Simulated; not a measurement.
Program: an electronic-structure code.

The input (input.yaml):

```yaml
crystal:
  periodic: [false, false, false]
  atoms:
    - { symbol: B, position_ang: [-0.315, 0.6444, 0.8866] }
    - { symbol: C, position_ang: [1.1244, -0.0402, -0.0655] }
    - { symbol: C, position_ang: [0.6747, -1.3243, -0.7627] }
    - { symbol: O, position_ang: [0.0281, 0.6453, 2.136] }
    - { symbol: H, position_ang: [0.8706, 0.1695, 1.298] }
    - { symbol: C, position_ang: [-1.6208, 1.0249, 0.0764] }
    - { symbol: H, position_ang: [2.0962, -0.2349, 0.4162] }
    - { symbol: H, position_ang: [1.3247, 0.7422, -0.7997] }
    - { symbol: H, position_ang: [1.4594, -1.7275, -1.4047] }
    - { symbol: H, position_ang: [-0.1993, -1.1379, -1.3825] }
    - { symbol: H, position_ang: [0.413, -2.0896, -0.0335] }
    - { symbol: H, position_ang: [-2.2031, 0.1322, -0.1417] }
    - { symbol: H, position_ang: [-2.2569, 1.6929, 0.6502] }
    - { symbol: H, position_ang: [-1.3959, 1.5029, -0.8733] }
magnetization:
  spin_polarized: true
basis:
  gaussian: { orbitals: "6-31G" }
hamiltonian:
  xc: revpbe
md:
  timestep: 0.5
  n_steps: 25
  ensemble: langevin
  temperature: 300.0
  initial_velocities: maxwell_boltzmann
  seed: 532004
```

Run as:

```bash
$ dft run input.yaml --threads 1 --pin off --max-ram 2048MiB --backend cpu --events-out ev --progress --plain --runs-dir out
```

**Question.** What does the program answer?

**Answer.** The program refused the input.

```
Error: YAML parse error: error: line 27 column 13: unknown variant `langevin`, expected one of nve, nve_milne, nvt_langevin, nvt_nose_hoover, npt_langevin
  --> <input>:27:13
   |
25 |   timestep: 0.5
26 |   n_steps: 25
27 |   ensemble: langevin
   |             ^ unknown variant `langevin`, expected one of nve, nve_milne, nvt_langevin, nvt_nose_hoover, npt_langevin
28 |   temperature: 300.0
29 |   initial_velocities: maxwell_boltzmann
```

The revPBE/6-31G dynamics run behind this (14 atoms in its input) lasted 0.01 s of wall time on one thread of Arm Neoverse V2. The host was shared with other jobs. The program was a development build.
